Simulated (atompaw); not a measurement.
## Building the PAW (atompaw) potential for bismuth (Bi) (LDA (PW92), scalar-relativistic).

atompaw 4.2.0.5 input, output lines left out:

```
Bi 83
LDA-PW scalarrelativistic loggrid 2001 logderivrange -3 5 201
6 6 5 4 0 0
6 0 1
6 1 4
0 0 0
c
c
c
c
c
v
c
c
c
c
v
c
c
c
c
1
2.30 2.05 1.55 1.15
y
4.1
n
y
2.1
n
custom polynom2 7 10 vanderbiltortho sinc
2 0 ultrasoft
1.70
2.30
2.30
2.30
```

All-electron outer shells of the reference configuration (LDA (PW92), scalar-relativistic, ld1.x):

```json
{"shell": "5p", "level (eV)": "-97.68", "outermost node (bohr)": "0.48", "outermost maximum (bohr)": "0.86"}
{"shell": "5d", "level (eV)": "-28.80", "outermost node (bohr)": "0.51", "outermost maximum (bohr)": "1.03"}
{"shell": "6s", "level (eV)": "-15.79", "outermost node (bohr)": "0.98", "outermost maximum (bohr)": "1.86"}
{"shell": "6p", "level (eV)": "-5.42", "outermost node (bohr)": "1.14", "outermost maximum (bohr)": "2.41"}
```

**Question.** Is a potential produced?

**Answer.** No. atompaw 4.2.0.5 stopped with "atompaw: The overlap operator has at least one negative eigenvalue!": the overlap operator built from these waves and projectors is not positive definite.

Time and hardware: the atompaw run behind this lasted 9.2 s of wall time on one thread (processor not recorded).
